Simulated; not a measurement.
Kinetic energies: the exact non-interacting value of the Kohn-Sham orbitals and orbital-free approximations, in hartree. Species: Gd3+ [Xe] 4f7; Rb [Kr] 5s1; Cr [Ar] 3d5 4s1; Bi [Hg] 6p3; In3+ [Kr] 4d10. All-electron calculation, non-relativistic Kohn-Sham, exchange-only B88, spin-polarised, spherical densities, point nucleus. Program: a radial shooting solver on a logarithmic mesh with Libxc functionals. Every spin shell is full or empty, so the densities are truly spherical. Functionals are evaluated on that one density, not self-consistently.

\begin{tabular}{lrrrrr}
functional & Gd3+ & Rb & Cr & Bi & In3+ \\ \hline
exact & 10819.7 & 2938.39 & 1043.49 & 20095.7 & 5738.40 \\
Thomas-Fermi & 10280 & 2767.5 & 973.45 & 19181 & 5433.1 \\
von Weizsacker & 4143.8 & 1349.2 & 557.33 & 7025.5 & 2401.3 \\
TF + vW & 14423 & 4116.8 & 1530.8 & 26206 & 7834.4 \\
TF + vW/9 & 10740 & 2917.4 & 1035.4 & 19961 & 5699.9 \\
TF + vW/5 & 11108 & 3037.4 & 1084.9 & 20586 & 5913.3 \\
LC94 & 10819 & 2939.8 & 1043.2 & 20102 & 5742.7 \\
APBEK & 10823 & 2942.0 & 1044.3 & 20107 & 5745.8 \\
revAPBEK & 10840 & 2948.2 & 1047.2 & 20133 & 5756.1 \\
Perdew 92 & 10741 & 2917.7 & 1035.5 & 19963 & 5700.4 \\
Thakkar & 10741 & 2924.2 & 1039.5 & 19939 & 5706.3 \\
Pearson & 10720 & 2907.8 & 1029.2 & 19931 & 5685.5 \\
LKT & 12700 & 3571.5 & 1313.1 & 23250 & 6849.0 \\
PG1 & 12289 & 3438.2 & 1258.6 & 22554 & 6611.5 \\
DePristo-Kress & 10798 & 2936.3 & 1042.5 & 20057 & 5733.5 \\
Ernzerhof & 10766 & 2927.3 & 1040.2 & 20002 & 5716.2 \\
\end{tabular}

Cost: 5 timed runs behind this took 0.15 to 0.29 s of wall time each (median 0.18 s), on one thread (processor not recorded).
